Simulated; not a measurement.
Neutral livermorium, configuration [Rn] 5f14 6d10 7s2 7p4 (a chosen configuration; the ground configuration is not known). All-electron calculation, Dirac Kohn-Sham, PBE, spin-unpolarised, spherical densities, finite nucleus; open shells are shared between the two j in proportion to 2j + 1; Fermi nuclear charge, rms radius 6.12 fm (estimated from 0.836 A^(1/3) + 0.57 fm). Program: a radial shooting solver on a logarithmic mesh with Libxc functionals.

Normalised radial functions P(r) = r R(r) (large component), r in bohr:

r	7s1/2
0.0004332	0.0495
0.0007001	0.0623
0.001141	0.0755
0.001843	0.0859
0.003003	0.0876
0.004853	0.0706
0.007905	0.0225
0.01278	-0.0546
0.02081	-0.1195
0.03363	-0.0720
0.05479	0.1121
0.08855	0.1257
0.1442	-0.1921
0.2331	-0.0097
0.3798	0.2770
0.6137	-0.3918
0.9998	0.0215
1.616	0.8378
2.632	0.5318
4.254	0.1024
6.929	0.0045
11.2	0.0000

7s1/2: eigenvalue -20.975 eV, 6 radial nodes at r = 0.00923, 0.0415, 0.109, 0.235, 0.473, 0.990 bohr, <r> = 1.97 bohr, 90 % of the charge inside 2.83 bohr.

Time and hardware: the calculation behind this took 0.21 s of wall time on one thread (processor not recorded).
